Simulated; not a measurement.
Reactions of C3H4BN, SMILES `C#CBN=C`.

Computed with an electronic-structure code on PBE0-D4/def2-TZVP structures; ΔE is electronic, products minus reactants. CCSD(T)/CBS is the MP2 limit (def2-TZVPP, def2-QZVPP) plus CCSD(T) − MP2 in def2-TZVPP, frozen cores. This one scheme is used for every species. One conformer a species, not always the lowest.

(1) Order these by ΔE at CCSD(T)/CBS, lowest first. (Estimate.)
A. `C#CBN=C` + `BC` → `C#CBBC` + `C=N`
B. `C#CBN=C` + CH₄ → `C=NBC` + `C#C`
C. `C#CBN=C` + `F[SiH](F)Cl` → `C#C[Si](F)(F)Cl` + `BN=C`
D. `C#CBN=C` + CH₃NH₂ → `C#CNC` + `BN=C`

Largest T1 diagnostic: 0.016, for `BN=C`.

Results:

(1) C (+5.1 kJ/mol), B (+49.1 kJ/mol), D (+90.9 kJ/mol), A (+109.8 kJ/mol).

Wall-clock times of runs on species here: PBE0-D4/def2-TZVP vibrational analysis (12 runs), 1.7 s to 7.4 min each. They ran on 2 to 4 threads of various Arm Neoverse and Intel Xeon processors (where recorded). Some shared hosts; development build.
